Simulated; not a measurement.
Results of a calculation; reference values are marked as such.
Exchange energies: the exact (Fock) value of the Kohn-Sham orbitals and density-functional approximations, as 100 (|E| - |E exact|)/|E exact|, negative where the magnitude is too small. Species: Be+ [He] 2s1; Se4+ [Ar] 3d10 4s2; Fr [Rn] 7s1; Lu+ [Xe] 4f14 6s2. Level of theory: non-relativistic Kohn-Sham, LDA (Slater exchange, Perdew-Wang correlation), spin-polarised, spherical densities, point nucleus (a radial shooting solver on a logarithmic mesh with Libxc functionals). Every spin shell is full or empty, so the densities are truly spherical. Functionals are evaluated on that one density, not self-consistently.

[
 {"functional": "exact (hartree)", "Be+": "-2.47467", "Se4+": "-84.0133", "Fr": "-394.238", "Lu+": "-282.176"},
 {"functional": "LDA", "Be+": "-13.40", "Se4+": "-5.60", "Fr": "-3.70", "Lu+": "-3.80"},
 {"functional": "PBEsol", "Be+": "-5.56", "Se4+": "-2.47", "Fr": "-1.77", "Lu+": "-1.66"},
 {"functional": "revPBE", "Be+": "+0.15", "Se4+": "-0.09", "Fr": "-0.30", "Lu+": "-0.02"},
 {"functional": "RPBE", "Be+": "+0.45", "Se4+": "-0.01", "Fr": "-0.27", "Lu+": "+0.02"},
 {"functional": "PW91", "Be+": "-0.88", "Se4+": "+0.13", "Fr": "+0.01", "Lu+": "+0.29"},
 {"functional": "OPTX", "Be+": "-0.06", "Se4+": "+0.95", "Fr": "+1.94", "Lu+": "+1.98"},
 {"functional": "WC", "Be+": "-3.26", "Se4+": "-0.89", "Fr": "-0.63", "Lu+": "-0.42"},
 {"functional": "AM05", "Be+": "-10.43", "Se4+": "-5.11", "Fr": "-3.52", "Lu+": "-3.58"},
 {"functional": "SOGGA", "Be+": "-5.74", "Se4+": "-2.49", "Fr": "-1.78", "Lu+": "-1.67"},
 {"functional": "APBE", "Be+": "+0.38", "Se4+": "+0.57", "Fr": "+0.19", "Lu+": "+0.51"},
 {"functional": "TPSS", "Be+": "+0.41", "Se4+": "+0.03", "Fr": "-0.48", "Lu+": "-0.17"},
 {"functional": "Tao-Mo", "Be+": "+0.56", "Se4+": "-0.55", "Fr": "-0.87", "Lu+": "-0.61"},
 {"functional": "TASK", "Be+": "-1.19", "Se4+": "-2.44", "Fr": "-1.79", "Lu+": "-1.80"},
 {"functional": "MVS", "Be+": "-0.08", "Se4+": "+0.08", "Fr": "+0.03", "Lu+": "+0.21"}
]

Cost: 4 timed runs behind this took 0.12 to 0.44 s of wall time each, on one thread (processor not recorded).
